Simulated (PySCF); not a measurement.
CH4AlO, doublet, geometry from GFN2-xTB (such geometries of metal compounds can be far from the true shape) (the spin is typed, not shown lowest).

The PySCF input:
```python
from pyscf import gto, scf, cc

mol = gto.M(
    atom='''
Al    0.48113125   -0.04877740    0.11465126
C    -0.38584918    1.34753615   -1.09815693
H    -1.11963430    1.95868395   -0.56673388
H    -0.89773264    0.89432897   -1.95075957
H     0.37807063    2.02131952   -1.49383572
O    -0.20697998   -1.29160769    0.96009771
H    -0.64447510   -1.99258163    1.42902268
''',
    basis='6-31g*',
    spin=1,
    verbose=4,
)

mf = scf.UHF(mol)
mf.kernel()

mycc = cc.CCSD(mf, frozen=7)
mycc.kernel()
et = mycc.ccsd_t()
print('E(CCSD(T)) = %.10f' % (mycc.e_tot + et))
```

Q: Give the SCF-reference <S^2> at the level PySCF with CCSD(T)/6-31G*.

A: 0.758

Q: Estimate the SCF-reference HOMO energy that CCSD(T)/6-31G* returns for this input.

A: -7.32 eV

These values belong to the state on which the SCF converged, which isn't shown to be the lowest.
